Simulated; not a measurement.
Q: Predict a relaxed structure of trans-RuMe2(dmpm)2 (C₁₂H₃₄P₄Ru), charge 0, singlet, at PBE-D4/def2-SVP.

A: 
```xyz
51

C    -0.859    1.881    0.656
C     0.764   -2.051   -0.651
C     0.262   -0.239   -3.687
C     0.012    2.427   -2.695
C    -2.153    0.443   -2.176
C    -2.578   -2.318   -1.273
C    -3.641   -0.188    0.319
C     0.965   -2.259    2.736
C    -0.908   -0.271    3.562
C     1.730    0.561    2.467
C     3.655   -0.275    0.428
C     2.717    2.410    0.342
P    -0.285    0.675   -2.171
P    -2.122   -0.640   -0.638
P     0.294   -0.619    2.195
P     2.085    0.691    0.626
Ru    0.018   -0.073   -0.025
H    -1.451    1.788    1.596
H    -1.568    2.347   -0.070
H    -0.113    2.684    0.862
H     0.229   -2.882   -0.136
H     1.845   -2.218   -0.447
H     0.649   -2.256   -1.740
H     1.365   -0.168   -3.775
H     0.004   -1.310   -3.578
H    -0.208    0.166   -4.607
H    -0.360    3.101   -1.901
H     1.105    2.584   -2.799
H    -0.481    2.669   -3.658
H    -2.617    0.023   -3.094
H    -2.646    1.408   -1.935
H    -1.793   -2.660   -1.974
H    -3.564   -2.318   -1.781
H    -2.601   -3.030   -0.425
H    -3.717   -0.854    1.202
H    -4.565   -0.283   -0.287
H    -3.534    0.853    0.679
H     0.169   -3.024    2.634
H     1.793   -2.551    2.063
H     1.321   -2.237    3.786
H    -1.330    0.742    3.422
H    -1.738   -1.004    3.502
H    -0.434   -0.343    4.562
H     2.554    0.250    3.147
H     1.318    1.532    2.812
H     3.477   -1.326    0.724
H     4.478    0.149    1.039
H     3.950   -0.274   -0.640
H     3.045    2.497   -0.714
H     3.571    2.657    1.006
H     1.894    3.131    0.509
```
The metal has 6 neighbours: C 2.25 Å, C 2.20 Å, P 2.29 Å, P 2.30 Å, P 2.30 Å, P 2.30 Å. This is one stationary point.

In the def2 sets Ru takes a core potential; there is no spin–orbit coupling. Single mean-field runs in def2-SVP are fitted with def2-universal-jkfit. Another isomer (singlet) lies 2.00 eV lower at PBE0-D4/def2-TZVP; other spin states weren't run for this one.

Timing: the PBE-D4/def2-SVP relaxation behind this (51 atoms in its input) took 59 s of wall time on one NVIDIA H100 GPU, with 4 threads of AMD EPYC 7R13. Launch command: `dft run in.yaml --threads 4 --pin off --events-out ev --progress --plain --max-ram 66560MiB --backend cuda --devices 0, --max-vram 37GiB`. The host and GPU were shared, and the program was a development build.
